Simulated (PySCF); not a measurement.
Ga(F)3(NH3) (F3GaH3N), SMILES N.[F][Ga]([F])[F] (of its parts, which are bonded in the computed structure), neutral, multiplicity 1.

Coordinates come from a r2SCAN-D4/def2-SVP optimisation. The structure was generated by enumeration; whether it is a known compound was not checked.

Two levels are set side by side: PBE/def2-TZVP (PySCF) and r2SCAN/def2-TZVP (PySCF). Same geometry, gas phase. Differences are taken from unrounded values.

```json
[
 {"quantity": "orbital gap (eV)", "r2SCAN": "7.72", "PBE": "6.60", "PBE minus r2SCAN": "-1.12"},
 {"quantity": "highest occupied level (eV)", "r2SCAN": "-8.75", "PBE": "-8.25", "PBE minus r2SCAN": "0.50"},
 {"quantity": "lowest empty level (eV)", "r2SCAN": "-1.03", "PBE": "-1.65", "PBE minus r2SCAN": "-0.62"},
 {"quantity": "dipole moment (D)", "r2SCAN": "6.46", "PBE": "6.36", "PBE minus r2SCAN": "-0.10"},
 {"quantity": "mean polarisability (bohr³)", "r2SCAN": "32.5", "PBE": "34.4", "PBE minus r2SCAN": "1.9"}
]
```

Rough cost on one machine, each run with all the roots and properties that it gave: r2SCAN against PBE about 4 times.
